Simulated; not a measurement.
Values are calculated unless marked as measured or tabulated.
Tc2+, 41 electrons, occupied as [Kr] 4d4 5d1 (not the ground configuration). Code: a radial shooting solver on a logarithmic mesh with Libxc functionals. Model: Dirac Kohn-Sham, PBE, spin-unpolarised, spherical densities, point nucleus; open shells fill j = l - 1/2 first.

Normalised radial functions P(r) = r R(r) (large component), r in bohr:

```
   r/bohr * 4d5/2, o 5d3/2, + 5d5/2 (the largest magnitude, 0.859, reaches the edge; | marks zero, & curves that meet)
 0.001362                             &
 0.001586                             &
 0.001831                             &
 0.002132                             &
 0.002482                             &
 0.002889                             &
 0.003337                             &
 0.003885                             &
 0.004522                             &
 0.005265                             &
  0.00608                             &
 0.007078                             &
  0.00824                             &
 0.009593                             &
  0.01108                             &
   0.0129                             &
  0.01501                             &
  0.01748                             &
  0.02019                             &
   0.0235                             &
  0.02736                             &
  0.03185                             &
  0.03708                             &*
  0.04282                             &*
  0.04985                             &*
  0.05803                             |&*
  0.06756                             |&*
  0.07802                             |& *
  0.09083                             |&  *
   0.1057                             | &   *
   0.1231                             | &    *
   0.1422                             |  &     *
   0.1655                             |  +o     *
   0.1927                             |   &       *
   0.2243                             |   &        *
   0.2591                             |   &        *
   0.3016                             |   &       *
   0.3511                             |  &      *
   0.4087                             | &    *
    0.472                             o+*
   0.5495                          *o+|
   0.6397                   *     &   |
   0.7447             *         &     |
    0.867        *             &      |
    1.001    *                &       |
    1.166  *                  &       |
    1.357  *                   &      |
     1.58    *                    &   |
    1.824        *                   &|
    2.124            *                |  &
    2.473                *            |      &
    2.879                    *        |          &
    3.324                       *     |             &
     3.87                          *  |               &
    4.505                           * |                &
    5.245                            *|              &
    6.057                             *           &
    7.052                             *       &
    8.209                             *    &
    9.557                             *  &
    11.04                             *&
    12.85                             &
    14.96                             &
```

4d5/2 (empty): eigenvalue -28.573 eV, 1 radial node at r = 0.504 bohr, <r> = 1.54 bohr, 90 % of the charge inside 2.39 bohr. 5d3/2: eigenvalue -9.101 eV, 2 radial nodes at r = 0.491, 1.91 bohr, <r> = 4.70 bohr, 90 % of the charge inside 6.76 bohr. 5d5/2 (empty): eigenvalue -9.063 eV, 2 radial nodes at r = 0.495, 1.93 bohr, <r> = 4.72 bohr, 90 % of the charge inside 6.79 bohr.

The run behind this took 0.15 s of wall time on one thread (processor not recorded).
